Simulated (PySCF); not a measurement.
Match the calculated data to a structure.

All candidates are CH10OSi3.

| technique | computed result |
| --- | --- |
| UV, strongest line | among the 6 lowest singlet transitions: S3 at 6.37 eV (195 nm, f = 0.128) [TDDFT PBE0/def2-SVPD] |
| Triplet | lowest triplet excitation (Tamm–Dancoff): 4.89 eV [TDA PBE0/def2-SVPD] |
| Dipole | 0.95 D [PBE0/def2-SVPD] |
| Rotational structure | rotational constants A, B, C: 2.832, 1.438, 1.034 GHz [GFN2-xTB] |
| UV, first state | lowest singlet excitation: 5.58 eV (222 nm, f = 0.038) [TDDFT PBE0/def2-SVPD] |
| 13C NMR | chemical shifts (computed TMS as zero) by class: -10.4 (1 C) ppm [GIAO PBE0/pcSseg-1] |
| NMR, other nuclei | isotropic shieldings of nuclei other than C and H, by class: 342 (1 O), 360 (1 Si), 424 (1 Si), 470 (1 Si) ppm [GIAO PBE0/pcSseg-1] |
| Polarisability | 104.2 au [PBE0/def2-SVPD] |
| 1H NMR | chemical shifts (computed TMS as zero) by class: 6.21 (1 H), 4.26 (1 H), 4.19 (1 H), 3.41 (3 H), -0.03 (3 H), -0.11 (1 H) ppm [GIAO PBE0/pcSseg-1] |

Gas-phase values; electronic properties from PySCF, density fitting. Levels stand in brackets. Geometry: GFN2-xTB, one conformer, isolated molecule. NMR classes are plain means over equivalent atoms (diastereotopic ones count apart unless rotation or inversion swaps them), as if these changed places fast.

**Question.** Which candidate is it?
A. `C[SiH2][Si@H](O)[SiH3]`
B. `C[SiH2]O[SiH2][SiH3]`
C. `O[SiH2]C([SiH3])[SiH3]`
D. `C[Si@@H]([SiH3])O[SiH3]`

**Answer.** A. It is `C[SiH2][Si@H](O)[SiH3]`. Numbering: `[CH3:1][SiH2:2][Si@H:3]([OH:4])[SiH3:5]`. Its formula, CH10OSi3, gives 0 degrees of unsaturation, so no ring and no π bond. The one carbon: Si-methyl carbon [C1] (-10.4 ppm). Hydrogen classes from least to most shielded: 1 H on an oxygen-bound silicon, Si3 (6.21 ppm), 1 H on an SiH2 silicon, Si2 (4.26 ppm), 1 H on an SiH2 silicon, Si2 (4.19 ppm), 3 H on an SiH3 silicon, Si5 (3.41 ppm), 3 H on an Si-methyl carbon, C1 (-0.03 ppm), 1 H on a silanol oxygen, O4 (-0.11 ppm). The other shieldings belong to: 342 ppm, silanol oxygen [O4]; 360 ppm, oxygen-bound silicon [Si3]; 424 ppm, SiH2 silicon [Si2]; 470 ppm, SiH3 silicon [Si5]. S1 is mainly HOMO→LUMO (weight 0.94); the largest Löwdin shares of the orbital it empties are 0.26 on the oxygen-bound silicon, 0.21 on the SiH3 silicon, 0.16 on the silanol oxygen and 0.15 on the SiH2 silicon, of the orbital it fills 0.27 on the oxygen-bound silicon, 0.17 on the SiH3 silicon, 0.15 on the SiH2 silicon and 0.10 on the silanol oxygen. The optimised geometry has point group C1 and is an asymmetric top.

The others, at the same levels:
- `C[Si@@H]([SiH3])O[SiH3]` fails: its computed 13C shifts are 3.4 (1 C) ppm, 1H shifts are 5.72 (1 H), 5.11 (3 H), 3.37 (3 H), 0.46 (3 H) ppm and lowest singlet excitation is 6.28 eV (197 nm, f = 0.019) (against 5.58 eV).
- `C[SiH2]O[SiH2][SiH3]` fails: its computed 13C shifts are -0.6 (1 C) ppm, 1H shifts are 5.68 (2 H), 5.17 (2 H), 3.44 (3 H), 0.29 (3 H) ppm and lowest singlet excitation is 6.20 eV (200 nm, f = 0.014) (against 5.58 eV).
- `O[SiH2]C([SiH3])[SiH3]` fails: its computed 1H shifts are 5.07 (2 H), 4.02 (6 H), 0.89 (1 H), -0.55 (1 H) ppm and smallest rotational constant is 1.103 GHz (against 1.034 GHz).

Each candidate is one conformer, not necessarily the lowest. Dipoles, sizes and rotational constants follow the conformer. The torsions of the flexible species, by atom-mapped SMILES:
- `[CH3:1][SiH2:2][Si@H:3]([OH:4])[SiH3:5]`: C1–Si2–Si3–O4 171°, H–O4–Si3–Si2 175°
- `[CH3:1][Si@@H:2]([SiH3:3])[O:4][SiH3:5]`: C1–Si2–O4–Si5 -61°
- `[OH:1][SiH2:2][CH:3]([SiH3:4])[SiH3:5]`: O1–Si2–C3–Si4 48°, H–O1–Si2–C3 54°

Run times: 8 timed runs behind this (inputs of 15 atoms) took 14 to 59 s of wall time each (median 25 s), on one thread of various AMD EPYC and Arm Neoverse processors. Of these: PBE0/pcSseg-1 NMR shielding (4 runs), 14 to 40 s each; TDDFT PBE0/def2-SVPD (3 runs), 19 to 30 s each. The times give a sense of scale, and aren't a controlled comparison. The hosts were shared, so the times are rough.
